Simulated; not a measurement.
Kinetic energies: the exact non-interacting value of the Kohn-Sham orbitals and orbital-free approximations, in hartree. Species: Te+ [Kr] 4d10 5s2 5p3; Tc+ [Kr] 4d5 5s1; Th4+ [Rn]. Calculated with a radial shooting solver on a logarithmic mesh with Libxc functionals: non-relativistic Kohn-Sham, PBE, spin-polarised, spherical densities, point nucleus. Every spin shell is full or empty, so the densities are truly spherical. Functionals are evaluated on that one density, not self-consistently.

| functional | Te+ | Tc+ | Th4+ |
|---|---|---|---|
| exact | 6611.02 | 4204.27 | 24356.2 |
| Thomas-Fermi | 6265.1 | 3971.9 | 23277 |
| TF + vW | 8977.5 | 5809.6 | 31566 |
| LC94 | 6615.6 | 4207.7 | 24366 |
| APBEK | 6618.9 | 4210.4 | 24371 |
| revAPBEK | 6630.5 | 4218.6 | 24402 |
| Pearson | 6551.1 | 4164.2 | 24164 |
| LKT | 7860.6 | 5060.7 | 28068 |
| Ernzerhof | 6584.4 | 4188.9 | 24246 |

Timing: 3 timed runs behind this needed 0.22 to 0.32 s of wall time each, on one thread (processor not recorded).
